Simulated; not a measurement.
Results of a calculation; reference values are marked as such.
Problem. Spin polarisation of the 5f12 shell in Fm+. Start: [Rn] 5f(up 6, down 6) 7s(up 0.5, down 0.5); electrons of 5f are moved from spin down to spin up, other shells keep equal spins. Level of theory: scalar-relativistic Kohn-Sham, PBE, spin-polarised, spherical densities, point nucleus (a radial shooting solver on a logarithmic mesh with Libxc functionals). Estimate the energy gained and the exchange splitting at a moment of 2 Bohr magnetons.

Solution. At moment 2 the spin-polarisation energy is -0.570 eV and the 5f exchange splitting 1.141 eV, that is 0.570 eV per Bohr magneton; E = -I m^2/4 would give I = 0.570 eV.

Time and hardware: of two timed runs behind this, the shorter took 0.59 s of wall time and the longer 0.78 s, on one thread (processor not recorded).
